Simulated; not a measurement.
```yaml
crystal:
  periodic: [false, false, false]
  atoms:
    - {symbol: W, position_ang: [-0.215604, -0.015152, -0.386411]}
    - {symbol: C, position_ang: [-1.180653, -0.689541, 1.654974]}
    - {symbol: C, position_ang: [-1.209487, 0.699058, 1.718023]}
    - {symbol: C, position_ang: [0.177038, 1.158417, 1.643554]}
    - {symbol: C, position_ang: [0.940655, 0.015596, 1.684259]}
    - {symbol: C, position_ang: [0.107882, -1.185841, 1.584589]}
    - {symbol: H, position_ang: [-2.093526, -1.330958, 1.724233]}
    - {symbol: H, position_ang: [-2.094842, 1.427403, 1.695918]}
    - {symbol: H, position_ang: [0.578554, 2.148507, 1.647177]}
    - {symbol: H, position_ang: [2.137125, -0.025198, 1.605164]}
    - {symbol: H, position_ang: [0.500162, -2.186329, 1.635315]}
    - {symbol: C, position_ang: [1.785017, -0.046177, -1.317674]}
    - {symbol: F, position_ang: [1.925393, -0.017508, -2.635685]}
    - {symbol: F, position_ang: [2.505759, -1.075229, -0.885410]}
    - {symbol: F, position_ang: [2.506639, 1.021076, -0.846077]}
    - {symbol: C, position_ang: [-0.280449, 1.660365, -1.548139]}
    - {symbol: O, position_ang: [-0.288015, 2.598932, -2.182339]}
    - {symbol: C, position_ang: [-2.114281, -0.067914, -1.291607]}
    - {symbol: O, position_ang: [-3.198549, 0.023488, -1.734198]}
    - {symbol: C, position_ang: [-0.302354, -1.592091, -1.588731]}
    - {symbol: O, position_ang: [-0.260293, -2.631257, -2.203502]}
basis:
  gaussian: {orbitals: def2-mTZVPP}
total_charge: -1
magnetization: {spin_polarized: true, initial_magnetization: 1}
hamiltonian: {xc: {name: RPBE}}
```

```sh
$ dft run in.yaml --threads 4 --pin off --events-out ev --progress --plain --max-ram 6963MiB
```

Shortened log:

```
Functional definition: RPBE
3197 factors; their error is unknown
mean field evaluation 1: about -25520.0159 eV, gradient 7.2e1 eV
mean field evaluation 2: about -25326.8929 eV, gradient 2.2e2 eV
mean field evaluation 4: about -25530.6929 eV, gradient 5.6e1 eV
mean field evaluation 8: about -25543.5371 eV, gradient 4.3e0 eV
mean field evaluation 16: about -25543.6342 eV, gradient 5.5e-2 eV
mean field evaluation 32: about -25543.5860 eV, gradient 4.3e-5 eV
mean field evaluation 64: about -25542.8315 eV, gradient 3.9e0 eV
mean field -25543.58604915 eV, -938.7094732416 hartree, gradient 8.4e-6 eV, S^2 0.753807; 10 other end points of the search recorded, 0 dependent functions left out
reference -25543.58610460 eV, -938.7094752796 hartree; 63, 62 occupied and 313, 314 virtual orbitals, 3197 factors
Total energy: -25543.58610460 eV, -938.7094752796 hartree
```

Hardware: 4 threads of Arm Neoverse V1 on a shared host. Wall time 85 s, peak host memory 2.9 GiB.

In the def2 sets W takes a core potential; there is no spin–orbit coupling. The highest occupied level of an anion often lies above zero with these methods, and sets without diffuse functions describe the outer electron poorly.
